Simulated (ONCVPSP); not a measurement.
**Varying the ONCV potential for Bk (Z = 97)**

Base potential:

```
Element                 : berkelium (Bk)
Generator               : ONCVPSP 4.0.1
Type                    : optimised norm-conserving Vanderbilt (ONCV)
Functional              : PBE
Relativity              : scalar-relativistic
Frozen core             : [Xe] 4f14 5d10
Valence charge          : 19
Reference configuration : 5f8 6s2 6p6 6d1 7s2
Partial waves           : 6s+7s: rc 2.20 bohr, ncon 3, nbas 6, qcut 5.6 1/bohr, 2 projectors; 6p: rc 2.60 bohr, ncon 3, nbas 6, qcut 4.2 1/bohr, 2 projectors, debl 0.7 Ha; 6d: rc 3.55 bohr, ncon 4, nbas 8, qcut 3.5 1/bohr, 3 projectors, debl 2.4 Ha; 5f: rc 1.20 bohr, ncon 4, nbas 9, qcut 12.2 1/bohr, local
Local potential         : the f channel
Core correction         : Teter function, fcfact 4.5, rcfact 1.65
```

In the p channel the program set the typed energies aside and used -0.975, 0.250 Ha.

Cutoffs, loose and tight: the cutoffs (Ha) at which the residual kinetic energy of the hardest occupied pseudo-wave falls to 1 and 0.1 mHa per electron. They do not see the model core or the augmentation charge, which bear on the density cutoff. Test errors are all-electron minus pseudo excitation energies from the reference, over the configurations 5f9 6s2 6p6 6d0 7s2; 5f9 6s2 6p6 6d0 7s1; 5f9 6s2 6p6 6d0 7s0; 5f9 6s2 6p6 6d1 7s1. A dash means not determined; rows that change the core or the reference have their own tests.

A true bound ghost makes a file unfit for plane-wave use even where its test errors are small: the radial tests pick states by their node count and pass the ghost by.

```tsv
change	outcome	cutoff, loose	cutoff, tight	bound ghosts	GHOST(+) flags above zero	largest test error (meV)
base	generated, projector energies reset by the program	64 Ha	72 Ha	s, p	d	-109
core correction Teter function, fcfact 4.5, rcfact 1.02	generated, projector energies reset by the program	64 Ha	72 Ha	s, p	d	-91
core correction Teter function, fcfact 4.5, rcfact 1.18	generated, projector energies reset by the program	64 Ha	72 Ha	s, p	d	-93
core correction Teter function, fcfact 4.5, rcfact 1.42	generated, projector energies reset by the program	64 Ha	72 Ha	s, p	d	-97
core correction Teter function, fcfact 4.5, rcfact 1.66	generated, projector energies reset by the program	64 Ha	72 Ha	s, p	d	-110
```

Question: What comes out with this change to the base: core correction Teter function, fcfact 4.5, rcfact 1.76?

Answer: outcome: generated, projector energies reset by the program; cutoff, loose: 64 Ha; cutoff, tight: 72 Ha; bound ghosts: s, p; GHOST(+) flags above zero: d; largest test error (meV): -133.

Question: What comes out with this change to the base: core correction Teter function, fcfact 4.5, rcfact 1.96?

Answer: outcome: generated, projector energies reset by the program; cutoff, loose: 64 Ha; cutoff, tight: 72 Ha; bound ghosts: s, p; GHOST(+) flags above zero: d; largest test error (meV): -233.

Reading the sweep of the rcfact (base included, trends over the rows without a ghost): Bound ghosts are found at 1.02, 1.18, 1.42, 1.65, 1.66, 1.76, 1.96. Every judged row has one, so this setting neither creates nor removes them.

Run times: 7 timed runs behind this needed 8.4 to 10 s of wall time each (median 8.9 s), on one thread (processor not recorded).
